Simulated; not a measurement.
`N#Cc1ccccn1` + `OCF` → `N#COCF` + `c1ccncc1`  (substitution at a C–C bond)

Gas-phase electronic energies from the program, PBE0-D4/def2-TZVP geometries. CBS: MP2 limit from def2 TZ/QZ plus the TZ coupled-cluster correction, frozen cores. This one scheme is used for every species. DFT in def2-TZVPP. B3LYP here is the variant with VWN-RPA as its local correlation; programs differ in this. One conformer a species, not always the lowest.

`N#Cc1ccccn1`:

Cartesian coordinates in Å:
```
N -0.946 -3.199 1.510
C -0.634 -2.166 1.111
C -0.253 -0.893 0.562
C -0.299 -0.709 -0.816
C 0.073 0.527 -1.317
C 0.469 1.512 -0.430
C 0.477 1.220 0.928
N 0.126 0.046 1.428
H -0.617 -1.516 -1.463
H 0.053 0.714 -2.384
H 0.768 2.493 -0.778
H 0.783 1.972 1.650
```

`OCF`:

Cartesian coordinates in Å:
```
O -0.172 -0.950 0.488
C 0.207 0.152 -0.231
F 0.425 1.236 0.597
H -1.062 -0.817 0.826
H -0.550 0.468 -0.959
H 1.152 -0.088 -0.721
```

`N#COCF`:

```xyz
7

N    -1.749    0.298   -1.761
C    -0.939   -0.192   -1.103
O    -0.030   -0.779   -0.402
C     0.606    0.025    0.582
F    -0.222    0.192    1.633
H     1.481   -0.545    0.889
H     0.852    1.002    0.162
```

`c1ccncc1`:

Z-matrix (Å, degrees):
```
C
C 1 1.385
C 1 1.385 2 118.5
H 1 1.084 2 120.7 3 -180.0
C 2 1.387 1 118.4 3 -0.0
H 2 1.083 1 121.3 3 180.0
C 3 1.387 1 118.4 2 0.0
H 3 1.083 1 121.3 2 180.0
N 5 1.328 2 123.7 1 0.0
H 5 1.087 2 120.2 1 -180.0
H 7 1.087 3 120.2 1 180.0
```

```tsv
level	ΔE (kJ/mol)	difference from CCSD(T)/CBS
PBE-D4	80.3	-8.9
r2SCAN-D4	81.4	-7.8
PBE0-D4	82.0	-7.2
B3LYP-D4	82.6	-6.6
ωB97X-V	79.4	-9.8
ωB97M-V	82.7	-6.5
B2PLYP	84.4	-4.8
PBE	78.6	-10.6
r2SCAN	80.7	-8.5
PBE0	80.4	-8.8
B3LYP	80.0	-9.2
HF/def2-TZVPP	76.3	-12.9
MP2/def2-TZVPP	95.1	5.9
SCS-MP2/def2-TZVPP	91.2	2.0
CCSD/def2-TZVPP	85.4	-3.8
CCSD(T)/def2-TZVPP	86.5	-2.7
HF/def2-QZVPP	76.2	-13.0
MP2/def2-QZVPP	96.6	7.4
SCS-MP2/def2-QZVPP	92.7	3.5
HF/CBS(def2)	76.2	-13.0
MP2/CBS(def2)	97.8	8.6
CCSD/CBS(def2)	88.1	-1.1
CCSD(T)/CBS	89.2	0
```

Largest T1 diagnostic among the species: 0.014.

In def2-TZVPP, CCSD(T) changes the Hartree–Fock value by +10.2 kJ/mol (the triples alone add +1.1 kJ/mol) and MP2 changes it by +18.8 kJ/mol.

CCSD(T)/CBS has its own doubt, a few kJ/mol and more with outer-core shells, so smaller differences from it don't rank the levels.

Wall times of runs on species here (6 to 12 atoms): PBE0-D4/def2-TZVPP single point (4 runs), 0.9 to 4.2 s each on 2 to 4 threads, plus one NVIDIA H100 GPU for one of the runs; B97M-V/def2-TZVPP single point (3 runs), 2.7 to 15 s each on 2 to 4 threads, plus one NVIDIA H100 GPU for one of the runs; wB97M-V/def2-TZVPP single point (4 runs), 3.1 to 18 s each on 2 to 4 threads, plus one NVIDIA H100 GPU for one of the runs; PBE0-D4/def2-TZVP vibrational analysis (3 runs), 24 s to 4.3 min each on 2 to 4 threads, plus one NVIDIA H100 GPU for one of the runs. They ran on AMD EPYC 7R13 or Arm Neoverse N1 (where recorded). Some hosts and some GPUs were shared, so the times are rough. The program was a development build.
